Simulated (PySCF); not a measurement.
CH₃BO, triplet, at a GFN2-xTB geometry (a higher spin typed on purpose: for a closed-shell molecule this is an excited state); M062X/pcseg-1 run with PySCF.

Here is a job for PySCF.
```python
from pyscf import gto, scf, dft

mol = gto.Mole()
mol.atom = '''
    B    -1.217552   -0.068170   -0.396021
    H    -1.851941   -0.292983    0.591343
    H    -1.697534    0.981410   -0.750546
    H    -1.173623   -0.665544   -1.429990
    O     1.176999    0.325613    0.334961
    C     0.232478   -0.381156    0.148268
'''
mol.basis = 'pcseg-1'
mol.charge = 0
mol.spin = 2
mol.verbose = 4
mol.build()

mf = dft.UKS(mol)
mf.xc = 'm062x'
mf.kernel()
mf.analyze()
```

Output, abridged:

```
PySCF version 2.14.0

[INPUT] verbose = 4
[INPUT] num. atoms = 6
[INPUT] num. electrons = 22
[INPUT] charge = 0
[INPUT] spin (= nelec alpha-beta = 2S) = 2
[INPUT] symmetry False subgroup None
[INPUT] Mole.unit = angstrom
[INPUT] Symbol           X                Y                Z      unit          X                Y                Z       unit  Magmom
[...]
nuclear repulsion = 55.4104134194813
number of shells = 15
number of NR pGTOs = 96
number of NR cGTOs = 57
basis = pcseg-1
ecp = {}

******** <class 'pyscf.dft.uks.UKS'> ********
method = UKS
initial guess = minao
damping factor = 0
level_shift factor = 0
DIIS = <class 'pyscf.scf.diis.CDIIS'>
diis_start_cycle = 1
diis_space = 8
diis_damp = 0
SCF conv_tol = 1e-09
SCF conv_tol_grad = None
SCF max_cycles = 50
direct_scf = True
direct_scf_tol = 1e-13
number electrons alpha = 12  beta = 10
XC library pyscf.dft.libxc version 7.1.2
    S. Lehtola, C. Steigemann, M. J. T. Oliveira, and M. A. L. Marques,  SoftwareX 7, 1–5 (2018)
XC functionals = m062x
    Y. Zhao and D. G. Truhlar,  Theor. Chem. Acc. 120, 215 (2008)
    Y. Zhao and D. G. Truhlar,  Theor. Chem. Acc. 120, 215 (2008)
radial grids:
    Treutler-Ahlrichs [JCP 102, 346 (1995); DOI:10.1063/1.469408] (M4) radial grids

becke partition: Becke, JCP 88, 2547 (1988); DOI:10.1063/1.454033
pruning grids: <function nwchem_prune>
grids dens level: 3
symmetrized grids: False
atomic radii adjust function: <function treutler_atomic_radii_adjust>
small_rho_cutoff = 0
Set gradient conv threshold to 3.16228e-05
tot grids = 71672
init E= -140.016540099139

cycle= 1 E= -139.636748035781  delta_E= 0.38  |g|=  0.4  |ddm|= 1.73

cycle= 2 E= -139.500233989703  delta_E= 0.137  |g|= 0.746  |ddm|= 0.676
cycle= 3 E= -139.712327601822  delta_E= -0.212  |g|= 0.0287  |ddm|= 0.423
cycle= 4 E= -139.7129885014  delta_E= -0.000661  |g|= 0.0149  |ddm|= 0.0491
cycle= 5 E= -139.71314385933  delta_E= -0.000155  |g|= 0.00541  |ddm|= 0.0289
cycle= 6 E= -139.713166421248  delta_E= -2.26e-05  |g|= 0.00111  |ddm|= 0.00682
cycle= 7 E= -139.713168920827  delta_E= -2.5e-06  |g|= 0.000418  |ddm|= 0.00313
cycle= 8 E= -139.713169270999  delta_E= -3.5e-07  |g|= 0.000166  |ddm|= 0.000986
cycle= 9 E= -139.713169376305  delta_E= -1.05e-07  |g|= 7.53e-05  |ddm|= 0.000656
cycle= 10 E= -139.713169396053  delta_E= -1.97e-08  |g|= 2.82e-05  |ddm|= 0.000355
cycle= 11 E= -139.713169398585  delta_E= -2.53e-09  |g|= 9.94e-06  |ddm|= 0.000148
cycle= 12 E= -139.713169398902  delta_E= -3.17e-10  |g|= 5.07e-06  |ddm|= 4.34e-05
Extra cycle  E= -139.713169398934  delta_E= -3.16e-11  |g|= 5.61e-06  |ddm|= 1e-05
converged SCF energy = -139.713169398934  <S^2> = 2.007472  2S+1 = 3.0049772
**** SCF Summaries ****
Total Energy =                        -139.713169398933616
Nuclear Repulsion Energy =              55.410413419481266
One-electron Energy =                 -298.364350165728979
Two-electron Energy =                  103.240767347314090
Two-electron Coulomb Energy =          122.219042301885167
DFT Exchange-Correlation Energy =      -18.978274954571084
**** MO energy ****
                             alpha | beta                alpha | beta
[...]
To work with the spin densities directly, `use mulliken_meta_spin()` only printing them here.

 ** Mulliken spin pop alpha/beta on meta-lowdin orthogonal AOs **
 ** Mulliken Spin Density (per AO)  **
spin_pop of  0 B 1s        0.00001
spin_pop of  0 B 2s        0.01058
spin_pop of  0 B 3s        0.00223
spin_pop of  0 B 2px       0.13033
spin_pop of  0 B 2py       0.32109
spin_pop of  0 B 2pz      -0.01578
spin_pop of  0 B 3px       0.00555
spin_pop of  0 B 3py       0.00374
spin_pop of  0 B 3pz       0.00333
spin_pop of  0 B 3dxy      0.00004
spin_pop of  0 B 3dyz      0.00024
spin_pop of  0 B 3dz^2     0.00024
spin_pop of  0 B 3dxz      0.00022
spin_pop of  0 B 3dx2-y2    0.00027
spin_pop of  1 H 1s        0.13124
spin_pop of  1 H 2s        0.00168
spin_pop of  1 H 2px       0.00007
spin_pop of  1 H 2py      -0.00003
spin_pop of  1 H 2pz       0.00032
spin_pop of  2 H 1s        0.25784
spin_pop of  2 H 2s        0.00288
spin_pop of  2 H 2px       0.00019
spin_pop of  2 H 2py       0.00028
spin_pop of  2 H 2pz       0.00005
spin_pop of  3 H 1s        0.13126
spin_pop of  3 H 2s        0.00168
spin_pop of  3 H 2px       0.00001
spin_pop of  3 H 2py      -0.00005
spin_pop of  3 H 2pz       0.00039
spin_pop of  4 O 1s       -0.00000
spin_pop of  4 O 2s        0.00464
spin_pop of  4 O 3s        0.00018
spin_pop of  4 O 2px       0.10205
spin_pop of  4 O 2py       0.21420
spin_pop of  4 O 2pz       0.01848
spin_pop of  4 O 3px       0.00070
spin_pop of  4 O 3py       0.00280
spin_pop of  4 O 3pz       0.00029
spin_pop of  4 O 3dxy      0.00010
spin_pop of  4 O 3dyz      0.00000
spin_pop of  4 O 3dz^2     0.00003
spin_pop of  4 O 3dxz     -0.00005
spin_pop of  4 O 3dx2-y2   -0.00023
spin_pop of  5 C 1s        0.00000
spin_pop of  5 C 2s        0.15353
spin_pop of  5 C 3s        0.00772
spin_pop of  5 C 2px       0.04072
spin_pop of  5 C 2py       0.41289
spin_pop of  5 C 2pz       0.04290
spin_pop of  5 C 3px       0.00140
spin_pop of  5 C 3py       0.00584
spin_pop of  5 C 3pz       0.00095
spin_pop of  5 C 3dxy      0.00045
spin_pop of  5 C 3dyz     -0.00015
spin_pop of  5 C 3dz^2     0.00001
spin_pop of  5 C 3dxz      0.00036
spin_pop of  5 C 3dx2-y2    0.00029
 ** Mulliken Spin Density (per atom)  **
spin density of  0 B =      0.46210
spin density of  1 H =      0.13327
spin density of  2 H =      0.26125
spin density of  3 H =      0.13329
spin density of  4 O =      0.34318
spin density of  5 C =      0.66691
 ** Mulliken pop alpha/beta on meta-lowdin orthogonal AOs **
 ** Mulliken pop       alpha | beta **
In total            12.00000 | 10.00000
 ** Mulliken atomic charges   ( Nelec_alpha | Nelec_beta ) **
charge of  0B =     -0.29850  (     2.88030      2.41820 )
charge of  1H =      0.11446  (     0.50940      0.37614 )
charge of  2H =      0.13735  (     0.56195      0.30070 )
charge of  3H =      0.11444  (     0.50943      0.37614 )
charge of  4O =     -0.26403  (     4.30361      3.96043 )
charge of  5C =      0.19629  (     3.23531      2.56840 )
Dipole moment(X, Y, Z, Debye): -2.33127,  0.01406, -0.78488
```
